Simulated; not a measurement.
Species: Md II. Configuration: [Rn] 5f13 7s1 (the NIST ground configuration). Calculated with a radial shooting solver on a logarithmic mesh with Libxc functionals: scalar-relativistic Kohn-Sham, LDA (Slater exchange, Perdew-Wang correlation), spin-polarised, spherical densities, finite nucleus; open shells are filled with parallel spins first (spin-orbit coupling, left out, can overturn this in heavy ions); Fermi nuclear charge, rms radius 5.89 fm (estimated from 0.836 A^(1/3) + 0.57 fm).

Normalised radial functions P(r) = r R(r), r in bohr:

r	5f up
0.001509	0.0000
0.002439	0.0000
0.00391	0.0000
0.006319	0.0000
0.01013	0.0003
0.01637	0.0014
0.02625	0.0070
0.04241	0.0313
0.06854	0.1157
0.1099	0.3129
0.1776	0.5392
0.2847	0.3578
0.4601	-0.4453
0.7377	-1.0267
1.192	-0.8208
1.927	-0.3784
3.089	-0.1181
4.991	-0.0207
8.002	-0.0013

5f up: eigenvalue -12.838 eV, 1 radial node at r = 0.363 bohr, <r> = 1.09 bohr, 90 % of the charge inside 1.76 bohr.

The calculation behind this took 0.39 s of wall time on one thread (processor not recorded).
